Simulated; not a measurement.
A set of 12 reactions (substitution), with CCSD(T)/CBS values in kJ/mol:

```tsv
reaction	ΔE
`O[SiH](O)CCl` + `[SiH3][TeH]` → `[SiH3][Te]CCl` + `O[SiH2]O`	45.4
`FC(F)(F)C(F)(F)F` + `C=CCS` → `C=CCSC(F)(F)F` + `FC(F)F`	-7.2
`NC(=S)[SiH2]O` + CH₃NH₂ → `CNC(N)=S` + `O[SiH3]`	1.8
`C[SiH](C)S[SiH2]Cl` + `C[O][GeH]([OH])[OH]` → `C[O][GeH]([OH])[O]C` + `C[SiH2]S[SiH2]Cl`	110.2
`CN=CC(C)=N` + H₂S → `C/N=C/S` + `CC=N`	37.4
`CCCCO` + H₂S → `CCCCS` + H₂O	-41.1
`C=CCOCF` + `CN[SiH3]` → `C=CN(C)[SiH3]` + `COCF`	-4.4
`BCC(N)F` + `[OH][AlH][Cl]` → `BC[O][AlH][Cl]` + `NCF`	80.8
`FC[SiH2]CBr` + H–F → `FCBr` + `FC[SiH3]`	96.1
`BCC=O` + `B[SeH]` → `B[Se]C=O` + `BC`	-3.8
`C/C=C\C[SiH3]` + HCl → `[SiH3]C/C=C/Cl` + CH₄	16.8
`C[BH][GeH2][F]` + `O[Si@@H](Cl)[Si@@H](O)Cl` → `CO[Si@H](Cl)[Si@H](O)Cl` + `[BH2][GeH2][F]`	104.6
```

Program: an electronic-structure code. Geometries: PBE0-D4/def2-TZVP. ΔE: electronic, gas phase. CCSD(T)/CBS is the MP2 limit (def2-TZVPP, def2-QZVPP) plus CCSD(T) − MP2 in def2-TZVPP, frozen cores. This one scheme is used for every species. Double bonds are as drawn, so ΔE can hold a change between cis and trans. Functionals use def2-TZVPP. B3LYP here is the variant with VWN-RPA as its local correlation; programs differ in this. Elements past krypton have def2 core potentials. For Br, Ge, Se, Te outer-core shells are correlated without core-valence functions, which leaves a few kJ/mol of doubt a bond. Scalar relativity is left out up to krypton. Each species was taken in one conformer, which may not be the lowest.

Problem. Give the mean, mean absolute and largest difference (level minus CCSD(T)/CBS, kJ/mol) for: r2SCAN-D4, PBE0-D4, ωB97X-V, ωB97M-V, PBE, r2SCAN, PBE0, B3LYP, CCSD(T)/def2-TZVPP, HF/def2-QZVPP, MP2/def2-QZVPP, HF/CBS(def2), MP2/CBS(def2), CCSD/CBS(def2). (Best estimate.)

Solution. Computed: 
```csv
level,mean,mean absolute,largest
r2SCAN-D4,-3.4,6.9,-18.4
PBE0-D4,-2.7,5.2,-11.6
ωB97X-V,-3.0,6.7,-18.6
ωB97M-V,-0.9,4.2,-12.8
PBE,-6.3,9.0,-25.7
r2SCAN,-3.6,7.5,-20.6
PBE0,-3.0,6.6,-18.6
B3LYP,-6.0,8.9,-31.0
CCSD(T)/def2-TZVPP,-0.2,3.0,-6.5
HF/def2-QZVPP,-2.7,15.1,-33.0
MP2/def2-QZVPP,-0.4,4.5,8.8
HF/CBS(def2),-2.7,15.1,-33.0
MP2/CBS(def2),-0.3,5.6,11.7
CCSD/CBS(def2),0.8,2.2,5.0
```

The largest T1 diagnostic in the set is 0.017, for `NC(=S)[SiH2]O` (customary mark 0.02).

CCSD(T)/CBS is a level of theory with its own doubt, and the functionals carry their triple-zeta basis error, so these figures describe this set and don't rank the functionals.

Wall-clock times of runs on species here (2 to 15 atoms): PBE0-D4/def2-TZVPP single point (47 runs), 0.15 to 12 s each on 2 to 4 threads, plus one NVIDIA H100 GPU for 5 of the runs; wB97X-V/def2-TZVPP single point (47 runs), 0.4 to 14 s each on 2 to 4 threads, plus one NVIDIA H100 GPU for 5 of the runs; MP2/def2-QZVPP single point (38 runs), 3.5 to 45 s each on 2 to 4 threads, plus one NVIDIA H100 GPU for 7 of the runs; PBE0-D4/def2-TZVP vibrational analysis (30 runs), 0.8 s to 4.7 min each on 2 to 4 threads, plus one NVIDIA H100 GPU for one of the runs. They ran on various AMD EPYC, Arm Neoverse and Intel Xeon processors (where recorded). Some hosts and some GPUs were shared, and the program was a development build.
